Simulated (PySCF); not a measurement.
## Correlation energy of Pa (protactinium, neutral)

[Rn] 5f2 6d1 7s2, one real determinant. Calculation: PySCF 2.14, in cc-pVDZ-X2C; scalar relativity by spin-free X2C-1e. Frozen: [Xe] 4f14 5d10; 13 electrons correlated.

MP2 pair energies summed by pair of shells (mhartree):

| pair | energy | share (%) |
| --- | --- | --- |
| 6p-6p | -93.74 | 32.3 |
| 5f-6p | -56.25 | 19.4 |
| 6p-7s | -34.20 | 11.8 |
| 6s-6p | -26.68 | 9.2 |
| 6p-6d | -18.89 | 6.5 |
| 7s-7s | -15.99 | 5.5 |
| 6d-7s | -10.55 | 3.6 |
| 5f-7s | -9.42 | 3.2 |
| 5f-6s | -7.87 | 2.7 |
| 5f-6d | -4.64 | 1.6 |
| 6s-6s | -4.27 | 1.5 |
| 5f-5f | -4.09 | 1.4 |
| 6s-7s | -1.81 | 0.6 |
| 6s-6d | -1.61 | 0.6 |

Total MP2 correlation energy: -289.99 mhartree.

Same-spin part -89.98 and opposite-spin part -200.02 mhartree; SCS-MP2 scales them by 1/3 and 6/5 to -270.01 mhartree.

The reference is one real determinant that mixes LS terms of this configuration.
